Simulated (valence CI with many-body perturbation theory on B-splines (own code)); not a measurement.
## Po²⁺: key properties

Method: configuration interaction combined with many-body perturbation theory (CI+MBPT): four valence electrons over a frozen Dirac-Fock core [Xe] 4f14 5d10, a basis of 11 s, 11 p, 9 d, 7 f, 5 g, 2 h, 1 i functions for each j, with the one-electron correlation potential Σ1 (screened to all orders), the two-electron term Σ2, the three-electron term Σ3, Breit, model QED; selected single and double excitations, second order for the rest, scaled by the run's own slope (own B-spline code, finite nucleus).

No measured levels were compared; by estimate levels hold to about 250 cm⁻¹ or 0.2 % of their energy and the worst to 1 %, as in measured heavy ions of charge 2 to 7. Core correlation moves these levels by up to 10000 cm⁻¹, and in measured spectra 5 to 20 % of such shifts remained as error; rates that hang on mixing are uncertain with them. Among the levels kept, up to 280 cm⁻¹ of a level comes from second order outside the variational space, and about a tenth of that is noise between levels of different J, which matters for small intervals.

Levels are named by their leading jj configuration (3d3/2^4 stands for four electrons in 3d with j = 3/2), which in mixed levels can hold well under half, so a name can repeat and another be missing.

Rates and lifetimes use the calculated energies. Strong lines usually hold to 10 to 20 %, long lifetimes can be off by a factor of two.

Q: What is the ground level?

A: (6s^2 6p1/2^2) J=0, composition 78 % 6s²6p² ³P + 19 % 6s²6p² ¹S.

Q: Name the longest-lived excited levels whose lifetime is computed, and their main decay.

A: (6s^2 6p1/2 6p3/2) J=2 at 24152 cm⁻¹ lives 199 ms, mostly by E2 to (6s^2 6p1/2^2) J=0; (6s^2 6p1/2 6p3/2) J=1 at 19849 cm⁻¹ lives 9.00 ms, mostly by M1 to (6s^2 6p1/2^2) J=0; (6s^2 6p3/2 6d5/2) J=4 at 138368 cm⁻¹ lives 7.06 ms, mostly by M1 to (6s^2 6p1/2 6d5/2) J=3.

Q: Among levels below 183117 cm⁻¹, which E1 lines absorb most strongly from the ground level?

A: to (6s^2 6p1/2 6d3/2) J=1 at 81.26 nm, f = 2.75; to (6s^2 6p1/2 7d3/2) J=1 at 60.77 nm, f = 0.291; to (6s^2 6p1/2 7s) J=1 at 93.03 nm, f = 0.171.

Q: How well does LS coupling describe the low levels?

A: Among the lowest 20 levels the leading LS term, summed over configurations, holds 67 % on average. For single configurations the figures are 59 % in LS and 75 % in jj coupling. Terms mix most in the J = 1 level at 106282 cm⁻¹, where the leading one holds 39 %.

Q: What are the static dipole polarisabilities of the lowest levels?

A: (6s^2 6p1/2^2) J=0 13.5; (6s^2 6p1/2 6p3/2) J=1 15.6 (tensor -0.47); (6s^2 6p1/2 6p3/2) J=2 15.9 (tensor -0.81) bohr³, of which the core gives 2.20.

Cost: the run behind this took 8.6 min of wall time on one thread of Intel Xeon at 2.3 GHz. The host was shared, so the time is rough.
